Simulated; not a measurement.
Cost and result up the ladder for (Me2In-mu-OH)3 (C₆H₂₁In₃O₃) (33 atoms). Charge 0, multiplicity 1. Geometry: PBE0-D4/def2-SVP.

Cartesian coordinates in Å:
```
In 1.9720 -0.9723 0.5834
C 2.6920 -1.7905 2.4524
C 2.6884 -0.6969 -1.4247
O 1.2098 0.9700 1.1917
In -0.2954 2.2407 0.2784
C -1.0164 3.4018 1.9559
C 0.4174 2.5851 -1.7208
O -1.8233 0.7075 0.0865
In -1.7117 -1.2853 -0.7676
C -3.3199 -2.3259 0.2381
C -1.0116 -0.9808 -2.7776
O 0.0352 -1.9261 0.3546
H 1.9252 -1.6927 3.2375
H 2.9415 -2.8569 2.3428
H 3.5981 -1.2620 2.7859
H 3.3030 0.2137 -1.4885
H 3.2990 -1.5558 -1.7411
H 1.8366 -0.6015 -2.1134
H 1.2119 1.0583 2.1513
H -1.2665 2.7421 2.8024
H -1.9194 3.9673 1.6796
H -0.2543 4.1217 2.2913
H 1.1363 1.8012 -1.9983
H 0.9189 3.5609 -1.7942
H -0.4224 2.5683 -2.4303
H -2.4466 0.7443 0.8203
H -3.2755 -2.1475 1.3245
H -4.2989 -1.9827 -0.1297
H -3.2518 -3.4103 0.0625
H -1.8504 -0.9822 -3.4883
H -0.3109 -1.7798 -3.0598
H -0.4959 -0.0127 -2.8474
H -0.2145 -2.4210 1.1426
```

The program on 4 threads of Arm Neoverse V2 on a shared host. Times are rough, and most runs start from the orbitals of an earlier one. PBE0-D4/def2-SVP serves as the yardstick here, not as an exact answer. Binding counts from free atoms at the same level (In doublet, C triplet, O triplet, H doublet; other spins of the atoms weren't run), without zero-point energy or a counterpoise term.

In the def2 sets In takes a core potential; there is no spin–orbit coupling. Correlated methods freeze 21 core orbitals; core or outer-core shells of In are correlated, in sets that lack core-valence functions.

Correlated methods converge slowly with the basis, most of all in double-zeta sets.

| level | functions | wall time | binding energy per atom (eV) | difference from PBE0-D4/def2-SVP (eV) |
| --- | --- | --- | --- | --- |
| PBE-D4/def2-SVP | 309 | 9.5 s | 3.71 | 0.05 |
| PBE0-D4/def2-SVP | 309 | 21 s | 3.66 | 0.00 |
| r2SCAN-D4/def2-SVP (with forces) | 309 | 23 s | 3.67 | 0.01 |
| MP2/def2-SVP | 309 | 26 s | 3.54 | -0.13 |
